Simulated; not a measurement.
Two isomers of C2H6F2Si2: A = `C=C[SiH](F)[SiH2]F`, B = `F[SiH](F)/C=C\[SiH3]`.

Gas-phase electronic energies from the program, PBE0-D4/def2-TZVP geometries. CBS: MP2 limit from def2 TZ/QZ plus the TZ coupled-cluster correction, frozen cores. Functionals use def2-TZVPP. B3LYP here is the variant with VWN-RPA as its local correlation; programs differ in this. Each species was taken in one conformer, which may not be the lowest.

**Question.** Which isomer does CCSD(T)/CBS put lower? Give the gap. (Estimate.)

**Answer.** The calculation gave: B, by 8.7 kcal/mol.

**Question.** Give E(B) − E(A) in kcal/mol with B3LYP, PBE-D4, B3LYP-D4, MP2/def2-TZVPP, CCSD(T)/def2-TZVPP, CCSD/def2-TZVPP, r2SCAN-D4. (Best estimate.)

**Answer.** The calculation gave: B3LYP -6.8, PBE-D4 -6.0, B3LYP-D4 -7.8, MP2/def2-TZVPP -10.4, CCSD(T)/def2-TZVPP -9.3, CCSD/def2-TZVPP -9.0, r2SCAN-D4 -8.0. None reverses the order clearly.

Largest T1 diagnostic: 0.012.

The D4 term adds −1.0 kcal/mol with B3LYP and −0.5 kcal/mol with PBE0; it sums over pairs of atoms, weighted by their polarisabilities, and B3LYP, whose exchange is more repulsive, gets the larger term. From PBE to PBE0 (25 % exact exchange), in def2-TZVPP and without D4, E(B) − E(A) moves by −0.9 kcal/mol.

Wall times of runs on species here (12 atoms): PBE0-D4/def2-TZVPP single point (2 runs), 1.6 to 2 s each; PBE0-D4/def2-TZVP relaxation (2 runs), 15 to 27 s each. They ran on one NVIDIA H100 GPU, with 2 threads of AMD EPYC 7R13. The hosts and some GPUs were shared, and the program was a development build.
